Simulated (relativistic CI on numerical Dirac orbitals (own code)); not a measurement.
Radial Dirac CI calculation of Og⁶³⁺: levels, rates and radial parameters.

Command:

```sh
python run_levels.py task.json out
```

Input:

```
atom Og  Z=118  charge=63  electrons=55
nucleus A=295  rms_radius_fm=6.1352
hamiltonian dirac-coulomb  breit=on  qed=on  c_scale=1
orbitals kli  potential=per-configuration
slater_scale 1
correlation none
mixing on
configurations
  [Kr] 4d10 4f9
  [Kr] 4d9 4f10
  [Kr] 4d8 4f11
  [Kr] 4d10 4f8 5s
  [Ar] 3d10 4s2 4p5 4d10 4f10
  [Kr] 4d10 4f7 5s2
  [Kr] 4d10 4f8 5p
  [Kr] 4d10 4f7 5s 5p
  [Ar] 3d10 4s2 4p4 4d10 4f11
  [Ar] 3d10 4s 4p6 4d10 4f10
  [Ar] 3d10 4s2 4p5 4d9 4f11
  [Ar] 3d10 4s2 4p5 4d10 4f8 5s2
  [Ar] 3d10 4p6 4d10 4f11
  [Ar] 3d10 4s 4p6 4d9 4f11
  [Ar] 3d10 4p6 4d10 4f9 5s2
end
```

Hardware: one thread of Neoverse-V1, on a shared host. Rates were computed among at most 60 levels.

How large is the problem, and how long does it take?

15539 determinants at the lowest M give 15539 levels; 111 SCF iterations in all; about 31 s of CPU and 0.77 GiB at the peak.
